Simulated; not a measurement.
Species: AlH3, charge 0, triplet. This triplet is an excited state, 2.9 eV above the singlet at CCSD(T)/cc-pV(5+d)Z. AlH3 (parent SMILES [AlH3], triplet).
In the triplet's relaxed structure two of the hydrogens have paired into a stretched H2 unit bound to AlH, so it is an AlH···H2 complex rather than a trihydride.
B3LYP-D3(BJ)/def2-TZVP minimum from the program:
```xyz
4

Al    -0.0999    -0.1304     0.1604
H      1.2990     0.2345     0.8184
H     -0.1687     1.0685    -1.2813
H      0.1679     0.3922    -1.6217
```
Charge 0, spin multiplicity 3.

Total energies in aug-cc-pV(D+d)Z, 6 correlated electrons, 5 frozen orbitals. Radicals and triplets start from unrestricted determinants; spin-orbit coupling is neglected. Correlated methods leave the cores frozen. No relativity. The spin of H3Al (parent SMILES [AlH3], triplet) was assumed, and the state is the lowest solution found for it.

```tsv
method	program	energy (Eh)	minus CCSDTQ (mEh)
HF	unnamed code	-243.54357	97.54
MP2	unnamed code	-243.61546	25.65
CCSD	unnamed code	-243.63849	2.62
CCSD(T)	unnamed code	-243.64038	0.73
CCSDT(Q)	unnamed code	-243.64110	0.01
CCSDTQ	unnamed code	-243.64111	0.00
```

Rough core times of the program's runs on a shared machine: CCSD(T) under 20 s, CCSDT(Q) 30 s, CCSDTQ 10 min.
